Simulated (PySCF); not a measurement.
Several structures and their simulated spectra, in scrambled order.

A. `InChI=1S/C5H7O2P/c1-4-8(3,7)5(2)6/h1H,2-3H3/t8-/m1/s1`
B. `COc1oc(C)cp1`
C. 2-fluorophenol (c1cc(O)c(F)cc1)

Spectrum 1. 1H NMR (500 MHz, computed): δ 7.39 (m, 1H), 7.36 (m, 1H), 7.33 (m, 1H), 7.06 (m, 1H), 5.11 (br s, 1H). 13C{1H} NMR (computed): δ 160.0 (C), 152.1 (C), 130.5 (CH), 124.5 (CH), 122.3 (CH), 121.3 (CH).

Spectrum 2. 1H NMR (500 MHz, computed): δ 6.45 (m, 1H), 4.03 (s, 3H), 2.44 (s, 3H). 13C{1H} NMR (computed): δ 213.0 (C), 154.2 (C), 122.7 (CH), 59.7 (CH3), 19.0 (CH3).

Spectrum 3. 1H NMR (500 MHz, computed): δ 2.85 (m, 3H), 2.43 (m, 1H), 1.59 (m, 3H). 13C{1H} NMR (computed): δ 220.5 (C), 99.2 (CH), 85.1 (C), 30.4 (CH3), 18.1 (CH3).

- GFN2-xTB structure
- shieldings: GIAO PBE0/pcSseg-1
- program: PySCF 2.14.0 with density-fitted response routines
- one computed conformer, no relativistic terms, no solvent model, averaged over atoms made equivalent by symmetry, fast rotation or ring inversion

Shifts are taken against calculated references (same method and geometry level): 1H (31.72 ppm), 13C (186.93 ppm) against TMS. Splittings of carbon signals by F and P are missing where no couplings were computed. Where no couplings were computed, multiplicities follow the n + 1 count of equivalent neighbours, and m marks all less simple cases (inequivalent or close neighbours, rings, F or P nearby). Shifts are as computed. Against solution values, carbons near 30 ppm lie about +3 ppm off and those near 130 ppm about +5 ppm. Of 1211 compounds with measured shifts, 218 miss one by over three times the rms of a fit or turn the order of signals round; such compounds aren't used in these exercises. OH and NH positions are gas-phase values without hydrogen bonding to other molecules.

Q: Match each spectrum to its structure.

A: 1–C, 2–B, 3–A.

- Spectrum 1 (C): 6 13C signals; δC 160.0 is an aromatic carbon bearing fluorine; δC 152.1 is an aromatic carbon bearing oxygen.
- Spectrum 2 (B): 5 13C signals; δC 213.0 is an aromatic carbon bearing oxygen; δC 59.7 is a methyl carbon bonded to O.
- Spectrum 3 (A): 5 13C signals; δC 99.2 is a terminal alkyne carbon; δC 85.1 is an alkyne carbon.

Run times: 3 timed runs behind this (PBE0/pcSseg-1 NMR shielding; inputs of 13 to 15 atoms) took 17 to 64 s of wall time each, on one thread of Arm Neoverse V1 (where recorded). Some hosts were shared, so the times are rough.
